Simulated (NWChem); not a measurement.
Molecule: GaH₃OF₂; SMILES of its parts O.[GaH]([F])[F]

```xyz
7

Ga    -0.3339    -0.3459     0.0000
H     -0.7936    -1.8284     0.0000
F     -0.3692     0.6693    -1.4611
F     -0.3692     0.6693     1.4611
O      1.7730    -0.0678     0.0000
H      1.8031     0.5232    -0.7792
H      1.8031     0.5232     0.7792
```
Atoms are numbered in this order, from 1.

Program: NWChem. Coordinates come from a B3LYP/6-31G* (spherical d) optimisation.

Among these, which level gives the highest value of “highest occupied level (eV)”?
(A) PBE0/aug-pcseg-1
(B) PBE0/STO-3G
(C) PBE0/pcseg-1
(D) PBE0/def2-SVP

B, PBE0/STO-3G. Values: PBE0/aug-pcseg-1 -9.81; PBE0/pcseg-1 -9.75; PBE0/def2-SVP -9.49; PBE0/STO-3G -0.28
